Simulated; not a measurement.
Reaction (cleavage of the Si–Al bond): `C=[CH][Al]([F])[SiH3]` + `[OH][Zn][O][SiH3]` → `[SiH3][O][Zn][O][SiH3]` + `C=[CH][AlH][F]`

Gas-phase electronic energies from the program, PBE0-D4/def2-TZVP geometries. CCSD(T)/CBS adds triple-zeta CCSD(T) − MP2 to the extrapolated MP2 energy (def2 sets, frozen cores). Scalar relativity is left out up to krypton. One conformer a species, not always the lowest.

```tsv
species	CCSD/CBS(def2) energy (Eh)
`C=[CH][Al]([F])[SiH3]`	-710.62171
`[OH][Zn][O][SiH3]`	-2220.25527
`[SiH3][O][Zn][O][SiH3]`	-2510.57166
`C=[CH][AlH][F]`	-420.34482
```

(1) Work out ΔE.

Largest T1 diagnostic among the species: 0.016.

Answers

(1) ΔE = (-2510.57166) + (-420.34482) − (-710.62171) − (-2220.25527) = -0.03950 Eh = -103.7 kJ/mol. CCSD(T)/CBS gives -99.3 kJ/mol.

In def2-TZVPP, CCSD(T) changes the Hartree–Fock value by +33.1 kJ/mol (the triples alone add +4.4 kJ/mol) and MP2 changes it by +24.8 kJ/mol. From PBE to PBE0 (25 % exact exchange), in def2-TZVPP and without D4, ΔE moves by −12.2 kJ/mol.

Wall-clock times of runs on species here: PBE0-D4/def2-TZVP vibrational analysis (3 runs), 58 s to 2.7 min each. They ran on 2 to 4 threads of AMD EPYC 7R13 or Arm Neoverse V2 (where recorded), plus one NVIDIA H100 GPU for one of the runs. Some shared hosts and GPUs; development build.
